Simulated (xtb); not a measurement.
C3H9In (trimethylindium), neutral singlet, at a GFN2-xTB geometry of its cation, not relaxed for the neutral molecule (such geometries of metal compounds can be far from the true shape).

Input for xtb:
```
$ xtb mol.xyz --gfn 0 --chrg 0 --uhf 0 --json

# file mol.xyz
13

In    -0.01459449     0.12307668    -0.08003243
C     -1.21332375    -1.90868512     0.19751126
H     -0.58880252    -2.67841394    -0.24526533
H     -2.12601746    -1.71911321    -0.35790670
H     -1.36965118    -2.03756831     1.26400781
C     -0.21507133     2.01031358    -1.29366667
H      0.68750489     2.11902042    -1.89540330
H     -0.32159150     2.84485438    -0.60032830
H     -1.09837796     1.90884052    -1.92477681
C      1.50549555    -0.75577286     1.52126054
H      2.31397170    -0.03254945     1.49570674
H      1.79109384    -1.74329790     1.17263736
H      0.96439733    -0.76766314     2.46228666
```

### Question
Predict the total energy from GFN0-xTB (xtb).

### Answer
-12.5707 Eh

### Question
What is the computed partial charges in atom order (GFN0-xTB)?

### Answer
In1 0.36, C2 -0.57, H3 0.15, H4 0.15, H5 0.16, C6 -0.59, H7 0.15, H8 0.15, H9 0.15, C10 -0.57, H11 0.15, H12 0.16, H13 0.15

### Question
What HOMO-LUMO gap does GFN0-xTB give?

### Answer
2.20 eV
